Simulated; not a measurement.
The same ligand exchange along the group Mg, Zn, Cd.

Calculated with an electronic-structure code (gas phase, PBE0-D4/def2-TZVP geometries, no zero-point term in ΔE). CBS: MP2 limit from def2 TZ/QZ plus the TZ coupled-cluster correction, frozen cores. This one scheme is used for every species. DFT in def2-TZVPP. Elements past krypton have def2 core potentials. For Br, Cd, Mg outer-core shells are correlated without core-valence functions, which leaves a few kJ/mol of doubt a bond. Scalar relativity is left out up to krypton. One conformer a species, not always the lowest.

```csv
reaction,CCSD(T)/CBS(def2) (eV)
`C[O][Mg][Cl]` + HBr → `[Cl][Mg][Br]` + CH₃OH,-0.90
`C[O][Zn][Cl]` + HBr → `[Cl][Zn][Br]` + CH₃OH,-1.26
`C[O][Cd][Cl]` + HBr → `[Cl][Cd][Br]` + CH₃OH,?
```

Problem. Fill in the missing values. (Estimate.)

Solution. Computed: `C[O][Cd][Cl]` + HBr → `[Cl][Cd][Br]` + CH₃OH: -1.55 eV.

Largest T1 diagnostic: 0.016, for `C[O][Cd][Cl]`.

Wall times of runs on species here: PBE0-D4/def2-TZVP vibrational analysis (8 runs), 3.5 s to 1.8 min each. They ran on 2 to 4 threads of various AMD EPYC, Arm Neoverse and Intel Xeon processors (where recorded). Some shared hosts; development build.
